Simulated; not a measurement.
Polarisability of the lawrencium ion Lr+, [Rn] 5f14 7s2, at imaginary frequency. Calculated with a radial shooting solver on a logarithmic mesh with Libxc functionals: non-relativistic Kohn-Sham, PBE, spin-unpolarised, spherical densities, point nucleus; relativity is left out, which matters for an element this heavy. Response by self-consistent Sternheimer equations with the Hartree and adiabatic LDA kernel.

w (hartree),alpha1(iw) (bohr^3)
0.00266,96.48
0.0143,95.69
0.0360,91.53
0.0697,80.33
0.118,61.70
0.186,41.53
0.280,25.94
0.413,16.10
0.605,10.31
0.892,6.755
1.35,4.322
2.12,2.558
3.59,1.320
6.94,0.5248
17.5,0.1209

Static values: alpha1 = 96.51 bohr^3 (14.30 angstrom^3; uncoupled 187.9). C6 = 1183, triple-dipole C9 = 80860 atomic units. One-pole (London) frequency 4 C6 / (3 alpha1^2) = 0.169 hartree, against 0.354 for minus the highest occupied eigenvalue.

Cost: the calculation behind this took 3.9 s of wall time on one thread (processor not recorded).
